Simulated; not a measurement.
All-electron atom: neutral ruthenium in [Kr] 4d6.75 5s1.25 (fractional occupations, a model configuration). Method: Dirac Kohn-Sham, LDA (Slater exchange, Perdew-Wang correlation), spin-unpolarised, spherical densities, point nucleus; open shells are shared between the two j in proportion to 2j + 1; computed with a radial shooting solver on a logarithmic mesh with Libxc functionals.

Spin-orbit splittings of the eigenvalues, e(l+1/2) - e(l-1/2), with zeta = 2 splitting/(2l+1) and mean radii in bohr:

\begin{tabular}{lrrrrr}
shell & occ. & splitting (eV) & zeta (eV) & <r> j=l-1/2 & <r> j=l+1/2 \\ \hline
2p & 6 & 130.7 & 87.14 & 0.1237 & 0.1285 \\
3p & 6 & 22.19 & 14.79 & 0.3962 & 0.4069 \\
3d & 10 & 4.328 & 1.731 & 0.3824 & 0.3859 \\
4p & 6 & 3.445 & 2.297 & 1.105 & 1.136 \\
4d & 6.75 & 0.3317 & 0.1327 & 1.665 & 1.692 \\
5p & 0 & 0.1276 & 0.08509 & 4.769 & 4.957 \\
\end{tabular}

The run behind this took 0.17 s of wall time on one thread (processor not recorded).
